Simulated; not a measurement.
Reactions of AlH₇O₂Si₂ (`O[SiH]([SiH3])[O][AlH2]`).

Isolated molecules relaxed with PBE0-D4/def2-TZVP; ΔE leaves out vibrations. CCSD(T)/CBS adds triple-zeta CCSD(T) − MP2 to the extrapolated MP2 energy (def2 sets, frozen cores). This one scheme is used for every species. Open shells (•) are unrestricted, without spin–orbit coupling. def2 core potentials past Kr. For Te outer-core shells are correlated without core-valence functions, which leaves a few kJ/mol of doubt a bond. Each species was taken in one conformer, which may not be the lowest.

Question: Order these by ΔE at CCSD(T)/CBS, lowest first. (An estimate is asked.)
A. `O[SiH]([SiH3])[O][AlH2]` + CH₃NH₂ → `C[NH][AlH2]` + `O[SiH](O)[SiH3]`
B. `O[SiH]([SiH3])[O][AlH2]` + `CS[SiH3]` → `[AlH2][S][SiH3]` + `CO[SiH](O)[SiH3]`
C. `O[SiH]([SiH3])[O][AlH2]` + PH₃ → `O[SiH]([SiH3])P` + `[OH][AlH2]`
D. `O[SiH]([SiH3])[O][AlH2]` + `C[SiH](O)F` → `C[SiH](F)[O][AlH2]` + `O[SiH](O)[SiH3]`
E. `O[SiH]([SiH3])[O][AlH2]` → `[O][AlH2]`• + `O[SiH][SiH3]`•
F. `O[SiH]([SiH3])[O][AlH2]` + HCl → `O[SiH]([SiH3])Cl` + `[OH][AlH2]`
G. `O[SiH]([SiH3])[O][AlH2]` + `CB[TeH]` → `CB[Te][AlH2]` + `O[SiH](O)[SiH3]`
H. `O[SiH]([SiH3])[O][AlH2]` → `O[SiH2][O][AlH2]` + `[SiH2]`

Answer: D (-0.03 eV), F (+0.20 eV), G (+0.55 eV), A (+0.67 eV), B (+0.81 eV), C (+1.07 eV), H (+2.34 eV), E (+6.06 eV).

Largest T1 diagnostic: 0.018, for `[O][AlH2]`•.

Wall times of runs on species here: PBE0-D4/def2-TZVP vibrational analysis (18 runs), 0.9 s to 4.1 min each. They ran on 2 to 4 threads of various AMD EPYC, Arm Neoverse and Intel Xeon processors (where recorded), plus one NVIDIA H100 GPU for one of the runs. Some shared hosts and GPUs; development build.
